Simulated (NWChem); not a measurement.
```tsv
	SMILES	formula	geometry optimised at
A	FB[SeH]	BH2SeF	PBE0/def2-SVP
B	FBCl	BHClF	PBE0/def2-SVP
C	[CH3][Cd][Cl]	CH3CdCl	PBE-D3(BJ)/def2-SVP
D	[Cl][InH][Cl]	InHCl2	PBE0/def2-SVP
```

Task: Rank by static isotropic polarisability, lowest first, as NWChem gives it at B3LYP/def2-SVPD; def2 core potentials past Kr. Flexible species stand in one conformer each, which need not be the lowest.

Result: B (29.5 bohr³), A (44.3 bohr³), C (60.8 bohr³), D (65.4 bohr³)
